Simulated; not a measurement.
Reactions of BGeH5O, SMILES `O[BH][GeH3]`.

Calculated with an electronic-structure code (gas phase, PBE0-D4/def2-TZVP geometries, no zero-point term in ΔE). CCSD(T)/CBS adds triple-zeta CCSD(T) − MP2 to the extrapolated MP2 energy (def2 sets, frozen cores). This one scheme is used for every species. DFT in def2-TZVPP. def2 core potentials past Kr. For Ge, Y outer-core shells are correlated without core-valence functions, which leaves a few kJ/mol of doubt a bond. Scalar relativity is left out up to krypton. Each species was taken in one conformer, which may not be the lowest.

```tsv
reaction	CCSD(T)/CBS(def2) (kJ/mol)
`O[BH][GeH3]` + `[NH2][AlH2]` → `OB[NH][AlH2]` + GeH₄	-114
`O[BH][GeH3]` + `[NH2][Y]([F])[F]` → `N[BH][GeH3]` + `[OH][Y]([F])[F]`	?
`O[BH][GeH3]` + `CN[SiH3]` → `CN[BH][GeH3]` + silanol	?
`O[BH][GeH3]` + `O[SiH2]S` → `O[SiH2][S][GeH3]` + `BO`	-58
`O[BH][GeH3]` + `O[SiH](F)F` → `F[SiH](F)[O][GeH3]` + `BO`	?
`O[BH][GeH3]` + `FCCl` → `O[B]([GeH3])CCl` + H–F	-96
`O[BH][GeH3]` + `OCF` → `OBOCF` + GeH₄	-142
`O[BH][GeH3]` + `FBOC(F)(F)F` → `OBOBF` + `F[C](F)(F)[GeH3]`	-131
`O[BH][GeH3]` + `OPO` → `O[P](O)[GeH3]` + `BO`	-13
`O[BH][GeH3]` + `CO[SiH](O)F` → `CO[SiH](F)[O][GeH3]` + `BO`	-50
```

Question: Fill in the missing values. (Best estimate.)

Answer: The calculation gave: `O[BH][GeH3]` + `[NH2][Y]([F])[F]` → `N[BH][GeH3]` + `[OH][Y]([F])[F]`: -85.5 kJ/mol; `O[BH][GeH3]` + `CN[SiH3]` → `CN[BH][GeH3]` + silanol: -62.4 kJ/mol; `O[BH][GeH3]` + `O[SiH](F)F` → `F[SiH](F)[O][GeH3]` + `BO`: -49.8 kJ/mol.

Largest T1 diagnostic: 0.015, for `[OH][Y]([F])[F]`.

Wall-clock times of runs on species here (2 to 13 atoms): PBE0-D4/def2-TZVPP single point (27 runs), 0.15 to 5.5 s each on 2 to 4 threads, plus one NVIDIA H100 GPU for one of the runs; PBE0-D4/def2-TZVP vibrational analysis (24 runs), 1.2 s to 3.6 min each on 2 to 4 threads, plus one NVIDIA H100 GPU for one of the runs. They ran on various AMD EPYC, Arm Neoverse and Intel Xeon processors (where recorded). Some hosts and some GPUs were shared with other jobs. The program was a development build.
